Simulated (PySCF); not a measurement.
C2H3O2 (SMILES [CH2-]C(=O)O), charge -1, singlet, geometry from GFN2-xTB (in this run its highest filled SCF level lies above zero, so its values depend strongly on the basis, on diffuse functions most of all); CASSCF(8,9)/STO-3G in PySCF.

A correct input:

Input for PySCF:
```python
from pyscf import gto, scf, mcscf
import numpy

mol = gto.M(
    atom='''
C     0.115006    0.052011   -0.053020
O     0.262587    1.216662   -0.495616
O    -1.208255   -0.243273    0.453609
H    -1.686173    0.584178    0.317914
C     0.980943   -0.979983    0.033437
H     0.680039   -1.927420    0.448958
H     1.995774   -0.876036   -0.313310
''',
    basis='sto-3g',
    charge=-1,
    spin=0,
    verbose=3,
)

mf = scf.RHF(mol)
mf.kernel()
mc = mcscf.CASSCF(mf, 9, 8)
mc.fix_spin_(ss=0.0)
mc.kernel()
occ = numpy.linalg.eigvalsh(mc.fcisolver.make_rdm1(mc.ci, mc.ncas, mc.nelecas))[::-1]
ss = mc.fcisolver.spin_square(mc.ci, mc.ncas, mc.nelecas)[0]
print('natural occupations', occ.round(4), ' <S^2>', round(ss, 4))
```

It converges to -224.11485 Eh.

Edit:
```diff
 mf.kernel()
-mc = mcscf.CASSCF(mf, 9, 8)
+mc = mcscf.CASSCF(mf, 8, 9)
 mc.fix_spin_(ss=0.0)
```

Q: What happens when this is run?

A: The numbers of orbitals and electrons are swapped; PySCF takes orbitals first. The run stops with an error: `AssertionError`.

Edit:
```diff
 mf.kernel()
-mc = mcscf.CASSCF(mf, 9, 8)
+mc = mcscf.CASSCF(mf, 24, 8)
 mc.fix_spin_(ss=0.0)
```

Q: Predict the outcome of the edited job.

A: The active space reaches past the basis. The run stops with an error: `AssertionError`.

Edit:
```diff
 mc.fix_spin_(ss=0.0)
+mc.max_cycle_macro = 1
 mc.kernel()
```

Q: What happens when this is run?

A: max_cycle_macro is too small. The run doesn't converge: `natural occupations [1.9850e+00 1.9849e+00 1.9842e+00 1.9366e+00 7.5500e-02 1.6400e-02`.
